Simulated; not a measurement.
Correcting a cheap level on N-containing molecules

The atomisation enthalpy at 298 K in kJ/mol of 7 N-containing molecules: x at BHLYP-D4/def2-TZVPP, y from tabulated heats of molecules and atoms (CRC Handbook of Chemistry and Physics). Shapes, held fixed at every level: PBE0-D4/def2-TZVP. Flexible molecules stand in one conformer, not always the lowest. Computed values hold a harmonic thermal term (PBE0-D4/def2-TZVP) and the atoms' spin-orbit lowering. Programs: an electronic-structure code.

```
                        molecule  x (kJ/mol)  y (kJ/mol)
              C2H5NO (acetamide)        3349        3484
               C3H4N2 (pyrazole)        3630        3788
              C3H4N2 (imidazole)        3679        3835
     C5H7N (2-methyl-1H-pyrrole)        5337           ?
             C4H9NO (butyramide)        5645        5833
           C5H9N (pivalonitrile)        5840        6021
C6H9N (cyclopentanecarbonitrile)        6469        6692
```

Question: Fit y = c + s·x to the known rows and predict y for C5H7N.

Answer: 
1. Means of the 6 rows: x = 4768.67, y = 4942.2.
2. Σ(Δx)² = 9306237, Σ(Δx·Δy) = 9502521, so the slope is 9502521/9306237 = 1.0211.
3. Intercept: 4942.2 − (1.0211) × 4768.67 = 72.9. The largest residual of the fit is 15.
4. C5H7N: 72.9 + 1.0211 × 5337 = 5523 kJ/mol.

The tabulated heats give 5509 kJ/mol, so the prediction is off by +14 kJ/mol, within the largest residual. Uncorrected, BHLYP-D4/def2-TZVPP misses it by -172 kJ/mol, and the other rows by 174 on average. The line removes about 90 % of this miss. Left out in turn, the other rows are missed by 14 kJ/mol on average, so much of the error is systematic among these molecules.

Timing: 14 timed runs behind this (inputs of 9 to 16 atoms) took 1.4 s to 5.7 min of wall time each (median 33 s), on 2 to 4 threads of various AMD EPYC, Arm Neoverse and Intel Xeon processors, plus one NVIDIA H100 GPU for 6 of the runs. The hosts and some GPUs were shared, so the times are rough. The program was a development build.
